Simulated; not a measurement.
Reactions of BBr2Cl (`ClB(Br)Br`).

Program: an electronic-structure code. Geometries: PBE0-D4/def2-TZVP. ΔE: electronic, gas phase. CCSD(T)/CBS is the MP2 limit (def2-TZVPP, def2-QZVPP) plus CCSD(T) − MP2 in def2-TZVPP, frozen cores. This one scheme is used for every species. Functionals use def2-TZVPP. Elements past krypton have def2 core potentials. For Br, Sn outer-core shells are correlated without core-valence functions, which leaves a few kJ/mol of doubt a bond. Scalar relativity is left out up to krypton. One conformer a species, not always the lowest.

| reaction | MP2/CBS(def2) (kcal/mol) | PBE0-D4 (kcal/mol) | CCSD(T)/CBS(def2) (kcal/mol) |
| --- | --- | --- | --- |
| `ClB(Br)Br` + H₂S → `SB(Cl)Br` + HBr | -0.6 | -2.0 | -1.0 |
| `ClB(Br)Br` + H₂ → `ClBBr` + HBr | 14.2 | 10.9 | 10.9 |
| `ClB(Br)Br` + NH₃ → `NB(Cl)Br` + HBr | -12.2 | -14.5 | -13.7 |
| `ClB(Br)Br` + `NCBF` → `FB(Br)Br` + `NCBCl` | -1.2 | -2.4 | -1.9 |
| `ClB(Br)Br` + `[NH2][Sn]([F])([Cl])[Cl]` → `NB(Br)Br` + `[F][Sn]([Cl])([Cl])[Cl]` | -28.5 | -30.0 | -29.1 |
| `ClB(Br)Br` + H₂ → `BrBBr` + HCl | 15.5 | 13.3 | 12.5 |
| `ClB(Br)Br` + H₂O → `OB(Br)Br` + HCl | -10.9 | -12.7 | -12.5 |
| `ClB(Br)Br` + NH₃ → `NB(Br)Br` + HCl | -11.4 | -12.4 | -12.4 |
| `ClB(Br)Br` + `O[SiH3]` → `[SiH3]OB(Cl)Br` + HBr | -14.4 | -15.9 | -16.3 |
| `ClB(Br)Br` + HBr → `BrB(Br)Br` + HCl | 1.0 | 2.4 | 1.6 |

Largest T1 diagnostic: 0.012, for `[NH2][Sn]([F])([Cl])[Cl]`.

Wall-clock times of runs on species here (2 to 9 atoms): PBE0-D4/def2-TZVPP single point (21 runs), 0.05 to 4.3 s each; PBE0-D4/def2-TZVP vibrational analysis (21 runs), 0.15 s to 2.7 min each. They ran on 2 to 4 threads of various AMD EPYC, Arm Neoverse and Intel Xeon processors (where recorded). Some hosts were shared with other jobs. The program was a development build.
